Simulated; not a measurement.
Values are calculated unless marked as measured or tabulated.
Q: Isoelectronic series with 60 electrons, each ion in its NIST ground configuration. Code: a radial shooting solver on a logarithmic mesh with Libxc functionals. Model: scalar-relativistic Kohn-Sham, BLYP, spin-unpolarised, spherical densities, point nucleus. Total energies (hartree) and mean radii <r> (bohr):

| ion | configuration | E (hartree) | 4f | 4d |
|---|---|---|---|---|
| Nd | [Xe] 4f4 6s2 | -9624.7538 | 1.134 | 0.7071 |
| Tb5+ | [Kr] 4d10 4f7 5s2 5p5 | -11703.8091 | 0.7690 | 0.6179 |
| Re15+ | [Kr] 4d10 4f12 5s2 | -16615.7602 | 0.5232 | 0.4896 |
| Hg20+ | [Kr] 4d10 4f13 5s1 | -19468.9513 | 0.4498 | 0.4393 |
| At25+ | [Kr] 4d10 4f14 | -22605.9689 | 0.3967 | 0.3981 |
| Th30+ | [Kr] 4d10 4f14 | -26040.7088 | 0.3530 | 0.3621 |
| Am35+ | [Kr] 4d10 4f14 | -29795.6279 | 0.3187 | 0.3319 |
| Fm40+ | [Kr] 4d10 4f14 | -33898.6126 | 0.2908 | 0.3062 |

Estimate the row of Yb10+ ([Kr] 4d10 4f12 5s2).

A: E (hartree) -14030.0971; 4f 0.6497; 4d 0.5545.

Run times: 9 timed runs behind this took 0.16 to 0.2 s of wall time each (median 0.18 s), on one thread (processor not recorded).
